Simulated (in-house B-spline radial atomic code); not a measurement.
## TDHF excitations of Ac³⁺

Method: TDHF. Computed with a B-spline radial code for spherical atoms: linear response of the closed shell [Xe] 4f14 5d10 6s2 6p6 with bare exchange (time-dependent Hartree-Fock); scalar-relativistic (spin-free one-electron X2C), finite nucleus, no spin-orbit coupling, no double excitations, S, P, D and F terms only; shells from n = 4 respond. Only terms of natural parity with L up to 3 were computed.

Spin-orbit coupling is strong here, so these LS terms don't match observed levels.

Command:
```bash
python run_td.py task.json out
```
Settings (radii: box in bohr, nucleus in fm):
```
Z                        89
electrons                86
configuration            [Xe] 4f14 5d10 6s2 6p6
hamiltonian              x2c
method                   hf
box_radius               3
wall_radius              3
rms_radius               5.66974
intervals                63
```

Run time, properties included: 2.7 s on 1 thread of Intel(R) Xeon(R) Platinum 8559C (Emerald Rapids), with other jobs on the host.

Confined states, up to the first strongly mixed one, which can leave gaps near the end. Labels give the largest channel, * marks a mixed state, and oscillator strengths are full-response dipole values. Energies in eV:

```csv
state,full response,Tamm-Dancoff,oscillator strength
6p → 5f 3D,19.988,20.076,-
6p → 5f 1D,23.975,24.304,-
6p → 6d 3P,29.076,29.186,-
6p → 6d 3F,29.520,29.851,-
6p → 6d 1F,32.33,32.42,-
6p → 6d 1P,37.52,38.68,5.96
6s → 5f 3F,47.49,47.55,-
6s → 5f 1F,49.48,49.54,-
6s → 6d 3D,57.30,57.34,-
6s → 6d 1D,59.64,59.77,-
6p → 7s 3P,?,?,-
6p → 7s 1P,61.16,61.22,2.19
6p → 5g 3F,72.58,72.59,-
6p → 5g 1F,75.05,75.13,-
6p → 6f 3D,78.15,78.16,-
6p → 7p 3S*,?,?,-
6p → 6f 1D,79.91,79.98,-
5d → 5f 3P,82.11,82.18,-
6p → 7p 3D,84.51,84.54,-
6p → 7p 1D,85.42,85.46,-
5d → 5f 3F,85.38,85.47,-
```

Where does 6p → 7p 3S lie?

At 78.88 eV in full response, 78.94 eV in Tamm-Dancoff.

Where does 6p → 7s 3P lie?

At 59.77 eV in full response, 59.80 eV in Tamm-Dancoff.

How large is the singlet-triplet splitting of 6p → 5f (D terms) in Tamm-Dancoff?

4.23 eV, from the unrounded values.

What polarisabilities and dispersion coefficient does the method give?

Dipole 4.593 bohr³, quadrupole 14.25 bohr⁵, C6 28.97 hartree·bohr⁶ for two such species.
